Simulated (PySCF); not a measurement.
## [Tb(CN)2]+ at several levels of theory

Computed with PySCF 2.14.0 (density fitting, no spin-orbit coupling) at the geometry relaxed with PBE0:

```xyz
5
[Tb(CN)2]+ (singlet in the valence; each metal's 4f electrons, 8 of them, lie in its core potential, out of spins and levels)
Tb    0.0000    0.0000   -0.5832
C     1.8605    0.0000    0.6996
N     2.8647    0.0000    1.2966
C    -1.8605    0.0000    0.6996
N    -2.8647    0.0000    1.2966
```

```
level                                              basis    state  HOMO (eV)  gap (eV)  charge on Tb1 (e)  population of f-type functions on Tb1 (polarisation alone where 4f lies in the core)  dipole about the centre of mass (D)  largest force component (eV/Å)
 PBE0  Tb lcecp-1-SVP with ECP54, C def2-SVP, N def2-SVP  singlet     -14.17      5.51               1.59                                                                                  0.03                                 8.10                            0.02
B3LYP                                           the same  singlet     -13.87      4.85               1.53                                                                                  0.03                                 7.97                            0.19
TPSSh                                           the same  singlet     -13.31      4.43               1.60                                                                                  0.03                                 7.96                            0.60
```

In the lcecp rows the 4f levels are missing from HOMO and gap, and the state counts the valence alone.

Charges are Mulliken's, which hang on the basis. The relaxation used the grid (50, 194), these runs (75, 302) or, all-electron (x2c bases, spin-free X2C Hamiltonian), (99, 590).

Problem. What does PBE0 with Tb lcecp-1-TZVP with ECP54, C def2-TZVP, N def2-TZVP give here?

Solution. state singlet, HOMO (eV) -14.14, gap (eV) 5.50, charge on Tb1 (e) 1.88, population of f-type functions on Tb1 (polarisation alone where 4f lies in the core) 0.02, dipole about the centre of mass (D) 8.21, largest force component (eV/Å) 0.78. Time: 7.1 s on 2 threads of AMD EPYC 9R45 96-Core Processor (Zen 5) (shared host), from free ions and atoms.

An lcecp potential fixes the number of 4f electrons, so in runs with it no electron can move into or out of that shell.
